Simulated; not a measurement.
The numbers below are computed, except where a source is named.
Exchange energies: the exact (Fock) value of the Kohn-Sham orbitals and density-functional approximations, in hartree. Species: Cl2+ [Ne] 3s2 3p3; Ra [Rn] 7s2; Be3+ 1s1; Yb [Xe] 4f14 6s2; La3+ [Xe]. Level of theory: non-relativistic Kohn-Sham, exchange-only B88, spin-polarised, spherical densities, point nucleus (a radial shooting solver on a logarithmic mesh with Libxc functionals). Every spin shell is full or empty, so the densities are truly spherical. Functionals are evaluated on that one density, not self-consistently.

exact: Cl2+ -26.8861; Ra -401.264; Be3+ -1.24519; Yb -275.747; La3+ -193.697
LDA: Cl2+ -24.770; Ra -386.47; Be3+ -1.0686; Yb -265.30; La3+ -184.73
PBEsol: Cl2+ -25.955; Ra -394.16; Be3+ -1.1673; Yb -271.25; La3+ -189.48
revPBE: Cl2+ -26.848; Ra -400.07; Be3+ -1.2386; Yb -275.82; La3+ -193.11
RPBE: Cl2+ -26.886; Ra -400.19; Be3+ -1.2413; Yb -275.92; La3+ -193.21
PW91: Cl2+ -26.850; Ra -401.29; Be3+ -1.2241; Yb -276.66; La3+ -193.68
OPTX: Cl2+ -26.905; Ra -409.10; Be3+ -1.2385; Yb -281.27; La3+ -196.32
AM05: Cl2+ -25.033; Ra -387.18; Be3+ -1.1086; Yb -265.91; La3+ -185.31
G96: Cl2+ -26.908; Ra -402.99; Be3+ -1.2410; Yb -277.76; La3+ -194.40
TPSS: Cl2+ -26.938; Ra -399.31; Be3+ -1.2458; Yb -275.41; La3+ -193.04
revTPSS: Cl2+ -26.754; Ra -397.52; Be3+ -1.2457; Yb -273.96; La3+ -191.88
SCAN: Cl2+ -26.959; Ra -401.28; Be3+ -1.2458; Yb -276.56; La3+ -193.95
MS2: Cl2+ -26.907; Ra -398.43; Be3+ -1.2460; Yb -274.65; La3+ -192.49
Tao-Mo: Cl2+ -26.841; Ra -397.78; Be3+ -1.2461; Yb -274.18; La3+ -192.08
TASK: Cl2+ -26.086; Ra -394.05; Be3+ -1.2458; Yb -270.83; La3+ -189.47
MVS: Cl2+ -26.825; Ra -401.36; Be3+ -1.2459; Yb -276.44; La3+ -193.79

Time and hardware: 5 timed runs behind this took 0.04 to 0.29 s of wall time each (median 0.19 s), on one thread (processor not recorded).
